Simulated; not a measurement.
Computed with an electronic-structure code on PBE0-D4/def2-TZVP structures; ΔE is electronic, products minus reactants. CCSD(T)/CBS is the MP2 limit (def2-TZVPP, def2-QZVPP) plus CCSD(T) − MP2 in def2-TZVPP, frozen cores. This one scheme is used for every species. DFT in def2-TZVPP. B3LYP here is the variant with VWN-RPA as its local correlation; programs differ in this. Each species was taken in one conformer, which may not be the lowest.

`C=C[Si@H](O)[Si@@H](O)Cl` + H₂ → `C=C[SiH](O)[SiH2]O` + HCl  (hydrogenolysis of the Si–Cl bond)

```json
{"level": "PBE-D4", "ΔE (kJ/mol)": "97.6", "difference from CCSD(T)/CBS": "1.7"}
{"level": "r2SCAN-D4", "ΔE (kJ/mol)": "101.8", "difference from CCSD(T)/CBS": "5.9"}
{"level": "PBE0-D4", "ΔE (kJ/mol)": "95.7", "difference from CCSD(T)/CBS": "-0.2"}
{"level": "B3LYP-D4", "ΔE (kJ/mol)": "96.7", "difference from CCSD(T)/CBS": "0.8"}
{"level": "ωB97X-V", "ΔE (kJ/mol)": "94.3", "difference from CCSD(T)/CBS": "-1.6"}
{"level": "ωB97M-V", "ΔE (kJ/mol)": "97.7", "difference from CCSD(T)/CBS": "1.8"}
{"level": "B2PLYP", "ΔE (kJ/mol)": "91.9", "difference from CCSD(T)/CBS": "-4.0"}
{"level": "PBE", "ΔE (kJ/mol)": "91.5", "difference from CCSD(T)/CBS": "-4.4"}
{"level": "r2SCAN", "ΔE (kJ/mol)": "100.1", "difference from CCSD(T)/CBS": "4.2"}
{"level": "PBE0", "ΔE (kJ/mol)": "90.1", "difference from CCSD(T)/CBS": "-5.8"}
{"level": "B3LYP", "ΔE (kJ/mol)": "86.6", "difference from CCSD(T)/CBS": "-9.3"}
{"level": "HF/def2-TZVPP", "ΔE (kJ/mol)": "80.2", "difference from CCSD(T)/CBS": "-15.7"}
{"level": "MP2/def2-TZVPP", "ΔE (kJ/mol)": "100.7", "difference from CCSD(T)/CBS": "4.8"}
{"level": "SCS-MP2/def2-TZVPP", "ΔE (kJ/mol)": "93.8", "difference from CCSD(T)/CBS": "-2.1"}
{"level": "CCSD/def2-TZVPP", "ΔE (kJ/mol)": "86.1", "difference from CCSD(T)/CBS": "-9.8"}
{"level": "CCSD(T)/def2-TZVPP", "ΔE (kJ/mol)": "90.1", "difference from CCSD(T)/CBS": "-5.8"}
{"level": "HF/def2-QZVPP", "ΔE (kJ/mol)": "80.1", "difference from CCSD(T)/CBS": "-15.8"}
{"level": "MP2/def2-QZVPP", "ΔE (kJ/mol)": "104.0", "difference from CCSD(T)/CBS": "8.1"}
{"level": "SCS-MP2/def2-QZVPP", "ΔE (kJ/mol)": "97.0", "difference from CCSD(T)/CBS": "1.1"}
{"level": "HF/CBS(def2)", "ΔE (kJ/mol)": "80.1", "difference from CCSD(T)/CBS": "-15.8"}
{"level": "MP2/CBS(def2)", "ΔE (kJ/mol)": "106.5", "difference from CCSD(T)/CBS": "10.6"}
{"level": "CCSD/CBS(def2)", "ΔE (kJ/mol)": "91.9", "difference from CCSD(T)/CBS": "-4.0"}
{"level": "CCSD(T)/CBS", "ΔE (kJ/mol)": "95.9", "difference from CCSD(T)/CBS": "0"}
```

Largest T1 diagnostic among the species: 0.012.

In def2-TZVPP, CCSD(T) changes the Hartree–Fock value by +10.0 kJ/mol (the triples alone add +4.0 kJ/mol) and MP2 changes it by +20.5 kJ/mol. The D4 term adds +10.1 kJ/mol with B3LYP and +5.6 kJ/mol with PBE0; it sums over pairs of atoms, weighted by their polarisabilities, and B3LYP, whose exchange is more repulsive, gets the larger term.

CCSD(T)/CBS has its own doubt, a few kJ/mol and more with outer-core shells, so smaller differences from it don't rank the levels.

Wall times of runs on species here (2 to 14 atoms): B97M-V/def2-TZVPP single point (2 runs), 0.15 to 0.7 s each on 2 threads; PBE0-D4/def2-TZVP vibrational analysis (2 runs), 0.15 to 1.5 s each on 2 threads; PBE-D4/def2-TZVPP single point (4 runs), 0.1 to 2.4 s each on 2 threads, plus one NVIDIA H100 GPU for 2 of the runs; wB97X-V/def2-TZVPP single point (4 runs), 0.15 to 3 s each on 2 threads, plus one NVIDIA H100 GPU for 2 of the runs; CCSD(T)/def2-TZVPP single point (4 runs), 0.1 to 8 s each on 2 threads, plus one NVIDIA H100 GPU for 2 of the runs; PBE0-D4/def2-TZVP relaxation (4 runs), 0.15 to 40 s each on 2 threads, plus one NVIDIA H100 GPU for 2 of the runs. The processor was AMD EPYC 7R13 (where recorded). Some hosts and some GPUs were shared, and the program was a development build.
